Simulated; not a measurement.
All-electron atom: Ni2+ in [Ar] 3d8.

All-electron calculation, scalar-relativistic Kohn-Sham, XLYP, spin-polarised, spherical densities, point nucleus; open shells are filled with parallel spins first. Program: a radial shooting solver on a logarithmic mesh with Libxc functionals.

Energy parts (hartree):
part                       energy
total                 -1520.19404
kinetic                1541.41369
electron-nucleus      -3629.27196
Hartree                 631.12377
exchange-correlation    -63.45955

Orbitals (lengths in bohr, moments of r in powers of bohr; r(max) is where P^2 peaks):
orbital  occ.  eigenvalue (hartree)   r(max)
1s up       1             -302.6678  0.03539
1s down     1             -302.6678  0.03539
2s up       1             -36.82643   0.2046
2s down     1             -36.78609   0.2045
2p up       3             -31.78889   0.1648
2p down     3             -31.75838   0.1647
3s up       1              -4.83927   0.6392
3s down     1              -4.75499   0.6396
3p up       3              -3.38353   0.6464
3p down     3              -3.30139   0.6472
3d up       5              -1.07798   0.6273
3d down     3              -1.00396   0.6313

The highest occupied level is 3d down at -27.319 eV. For comparison, the ionisation energy in NIST's Atomic Spectra Database is 35.19 eV (measured). In exact Kohn-Sham theory the highest level is minus the ionisation energy, but local and semilocal functionals leave it too shallow, through self-interaction and a potential that decays too fast; potentials with the right tail come closer. Summed over all electrons, <r^2> = 15.95 bohr^2, which gives a Langevin (diamagnetic) susceptibility term of -12.6 x 10^-6 cm^3/mol.

Run time: the calculation behind this took 0.15 s (wall time) on one thread (processor not recorded).
